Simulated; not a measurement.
CH$_{3}$Cl$_{3}$SeSi, SMILES `C[Se][Si](Cl)(Cl)Cl`, relaxed with RKS PBE-D4/def2-SVP from a rough embedded geometry. The force threshold is 0.03 eV/Å; the program also tests the step.

Charge 0, multiplicity 1.

Start:

```xyz
9

C     0.084   -1.380    0.908
Se    1.120   -0.835   -0.631
Si   -0.005    1.170   -0.896
Cl   -1.955    0.790   -1.279
Cl    0.815    2.155   -2.572
Cl    0.273    2.358    0.803
H     0.418   -2.317    1.285
H    -0.980   -1.379    0.621
H     0.230   -0.562    1.761
```

```json
{"step": "1", "energy (eV)": "-111832.4734", "largest force (eV/Å)": "2.541", "largest move (Å)": "0.000"}
{"step": "2", "energy (eV)": "-111832.7076", "largest force (eV/Å)": "0.923", "largest move (Å)": "0.154"}
{"step": "3", "energy (eV)": "-111832.7346", "largest force (eV/Å)": "0.200", "largest move (Å)": "0.048"}
{"step": "4", "energy (eV)": "-111832.7375", "largest force (eV/Å)": "0.036", "largest move (Å)": "0.022"}
{"step": "5", "energy (eV)": "-111832.7377", "largest force (eV/Å)": "0.007", "largest move (Å)": "0.012"}
```

End:

```xyz
9

C     0.073   -1.353    0.943
Se    1.118   -0.797   -0.642
Si    0.036    1.166   -0.923
Cl   -1.994    0.896   -1.239
Cl    0.868    2.107   -2.558
Cl    0.205    2.390    0.740
H     0.486   -2.331    1.250
H    -0.993   -1.460    0.673
H     0.202   -0.617    1.757
```

Run time 14 s (4 threads of an Intel Xeon Platinum 8259CL on a shared host); peak host memory 0.23 GiB.
